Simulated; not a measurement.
Reactions of `CC(C)O[SiH2]Cl`.

Gas-phase electronic energies from the program, PBE0-D4/def2-TZVP geometries. CBS: MP2 limit from def2 TZ/QZ plus the TZ coupled-cluster correction, frozen cores. Functionals use def2-TZVPP. Each species was taken in one conformer, which may not be the lowest.

```json
{"reaction": "`CC(C)O[SiH2]Cl` + `C=COCO` → `C=COCOC` + `CCO[SiH2]Cl`", "PBE0-D4 (kcal/mol)": "12.8", "MP2/CBS(def2) (kcal/mol)": "14.6", "PBE-D4 (kcal/mol)": "12.2", "HF/CBS(def2) (kcal/mol)": "9.3", "CCSD(T)/CBS(def2) (kcal/mol)": "13.3"}
{"reaction": "`CC(C)O[SiH2]Cl` + `C[SiH2]N[SiH3]` → `C[SiH2]N(C)[SiH3]` + `CCO[SiH2]Cl`", "PBE0-D4 (kcal/mol)": "13.0", "MP2/CBS(def2) (kcal/mol)": "14.4", "PBE-D4 (kcal/mol)": "12.5", "HF/CBS(def2) (kcal/mol)": "13.5", "CCSD(T)/CBS(def2) (kcal/mol)": "14.0"}
{"reaction": "`CC(C)O[SiH2]Cl` + methacrylic acid → methyl methacrylate + `CCO[SiH2]Cl`", "PBE0-D4 (kcal/mol)": "13.7", "MP2/CBS(def2) (kcal/mol)": "15.1", "PBE-D4 (kcal/mol)": "13.2", "HF/CBS(def2) (kcal/mol)": "10.6", "CCSD(T)/CBS(def2) (kcal/mol)": "14.0"}
{"reaction": "`CC(C)O[SiH2]Cl` + `NC(O)(F)F` → `COC(N)(F)F` + `CCO[SiH2]Cl`", "PBE0-D4 (kcal/mol)": "14.5", "MP2/CBS(def2) (kcal/mol)": "16.0", "PBE-D4 (kcal/mol)": "14.0", "HF/CBS(def2) (kcal/mol)": "11.0", "CCSD(T)/CBS(def2) (kcal/mol)": "14.6"}
```

Largest T1 diagnostic: 0.014, for `C=C(C)C(=O)O`.

Wall times of runs on species here: PBE0-D4/def2-TZVP vibrational analysis (5 runs), 88 s to 5.1 min each. They ran on 2 to 4 threads of various AMD EPYC, Arm Neoverse and Intel Xeon processors, plus one NVIDIA H100 GPU for one of the runs. Shared hosts and GPUs; development build.
